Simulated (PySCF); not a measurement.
BeCl₂, singlet, geometry from GFN2-xTB (such geometries of metal compounds can be far from the true shape).

Here is a job for PySCF.
```python
from pyscf import gto, scf, solvent

mol = gto.M(
    atom='''
Be    0.00000000    0.00000000    0.00000000
Cl    0.00000000    0.00000000    1.76296703
Cl   -0.00000000   -0.00000000   -1.76296703
''',
    basis='def2-svp',
    verbose=3,
)

mf = scf.RHF(mol)
mf = mf.PCM()
mf.with_solvent.method = 'IEF-PCM'
mf.with_solvent.eps = 1.8819
mf.with_solvent.vdw_scale = 1.1
mf.kernel()
```

Question: What total energy does PySCF with HF/def2-SVP, IEF-PCM(n-hexane) give?

Answer: -933.483617 Ha

Question: What nuclear repulsion energy does HF/def2-SVP, IEF-PCM(n-hexane) give?

Answer: 84.1957 Eh

Question: Estimate the HOMO-LUMO gap that HF/def2-SVP, IEF-PCM(n-hexane) returns for this input.

Answer: 14.96 eV
